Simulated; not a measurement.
A set of 12 reactions (group exchange), with CCSD(T)/CBS values in kJ/mol:

| reaction | ΔE |
| --- | --- |
| `C[SiH2][Se]C=O` + `CC=S` → `C[SiH2]CC=S` + `O=C[SeH]` | 63.1 |
| `[CH3][Ge][O][SiH3]` + `BCC#C` → `BC([SiH3])C#C` + `[CH3][Ge][OH]` | 82.8 |
| `[SiH3]OC[SiH2]Cl` + `C=CCOC=O` → `O=COC[SiH2]Cl` + `C=CCO[SiH3]` | 3.4 |
| `N=C[CH2][SnH3]` + `NC=O` → `N[C](=O)[SnH3]` + `CC=N` | 14.1 |
| `[SiH3][GeH2][GeH2][SiH2][GeH3]` + `[CH3][SbH][SH]` → `[CH3][Sb]([SiH3])[SH]` + `[GeH3][SiH2][GeH2][GeH3]` | -11.5 |
| `COC(F)[SeH]` + `C[O][GeH3]` → `C[O][GeH2][SeH]` + `COCF` | -124.2 |
| `C=N[C](=C)[GeH3]` + `CC1C=C1F` → `FC1=C[CH]1[GeH3]` + `C=NC(=C)C` | 1.1 |
| `C[SiH2][Se]C` + `[OH][AlH2]` → `C[Se][AlH][OH]` + `C[SiH3]` | -55.9 |
| `C=C(F)O[SiH3]` + `[BH2][GeH2][Cl]` → `[SiH3][BH][GeH2][Cl]` + `C=C(O)F` | 93.8 |
| `O[SiH](F)NBS` + `CCCl` → `O[SiH](F)CCl` + `CNBS` | 110.8 |
| `B[Se][SiH2]Cl` + `CB(C)O` → `BCB(C)O` + `Cl[SiH2][SeH]` | 76.7 |
| `C[Si](F)(Cl)C#N` + `CC(=O)CC(C)=O` → `N#C[SiH](F)Cl` + `CC(=O)C(C)C(C)=O` | 58.2 |

Computed with an electronic-structure code on PBE0-D4/def2-TZVP structures; ΔE is electronic, products minus reactants. CCSD(T)/CBS is the MP2 limit (def2-TZVPP, def2-QZVPP) plus CCSD(T) − MP2 in def2-TZVPP, frozen cores. This one scheme is used for every species. Functionals use def2-TZVPP. Elements past krypton have def2 core potentials. For Ge, Sb, Se, Sn outer-core shells are correlated without core-valence functions, which leaves a few kJ/mol of doubt a bond. Scalar relativity is left out up to krypton. One conformer a species, not always the lowest.

Question: Give the mean, mean absolute and largest difference (level minus CCSD(T)/CBS, kJ/mol) for: PBE-D4, PBE0-D4, ωB97X-V, ωB97M-V, B2PLYP, PBE0, HF/def2-TZVPP, MP2/def2-TZVPP, SCS-MP2/def2-TZVPP, CCSD/def2-TZVPP, CCSD(T)/def2-TZVPP, MP2/def2-QZVPP, SCS-MP2/def2-QZVPP, HF/CBS(def2). (An estimate is asked.)

Answer: Computed: 
| level | mean | mean absolute | largest |
| --- | --- | --- | --- |
| PBE-D4 | -4.8 | 6.9 | -24.1 |
| PBE0-D4 | -3.1 | 4.4 | -16.3 |
| ωB97X-V | -1.1 | 3.1 | -6.6 |
| ωB97M-V | -1.0 | 3.2 | -7.1 |
| B2PLYP | 0.4 | 2.4 | 5.6 |
| PBE0 | -3.0 | 4.4 | -16.1 |
| HF/def2-TZVPP | 4.3 | 8.9 | 33.7 |
| MP2/def2-TZVPP | 0.9 | 2.8 | 8.7 |
| SCS-MP2/def2-TZVPP | 1.5 | 3.1 | 12.8 |
| CCSD/def2-TZVPP | 0.4 | 2.5 | 5.1 |
| CCSD(T)/def2-TZVPP | -0.2 | 1.4 | -4.8 |
| MP2/def2-QZVPP | 1.0 | 2.8 | 9.1 |
| SCS-MP2/def2-QZVPP | 1.6 | 3.0 | 13.0 |
| HF/CBS(def2) | 4.6 | 9.3 | 35.6 |

The largest T1 diagnostic in the set is 0.016, for `N[C](=O)[SnH3]` (customary mark 0.02).

CCSD(T)/CBS is a level of theory with its own doubt, and the functionals carry their triple-zeta basis error, so these figures describe this set and don't rank the functionals.

Wall-clock times of runs on species here (5 to 18 atoms): PBE-D4/def2-TZVPP single point (48 runs), 0.35 to 13 s each on 2 to 8 threads, plus one NVIDIA H100 GPU for 3 of the runs; B97M-V/def2-TZVPP single point (34 runs), 0.85 to 22 s each on 2 to 8 threads, plus one NVIDIA H100 GPU for 2 of the runs; CCSD(T)/def2-QZVPP single point (2 runs), 9 to 30 s each on 2 threads, plus one NVIDIA H100 GPU for one of the runs; PBE0-D4/def2-TZVP vibrational analysis (33 runs), 7 s to 7.9 min each on 2 to 8 threads, plus one NVIDIA H100 GPU for 2 of the runs. They ran on various AMD EPYC, Arm Neoverse and Intel Xeon processors (where recorded). Some hosts and some GPUs were shared, so the times are rough. The program was a development build.
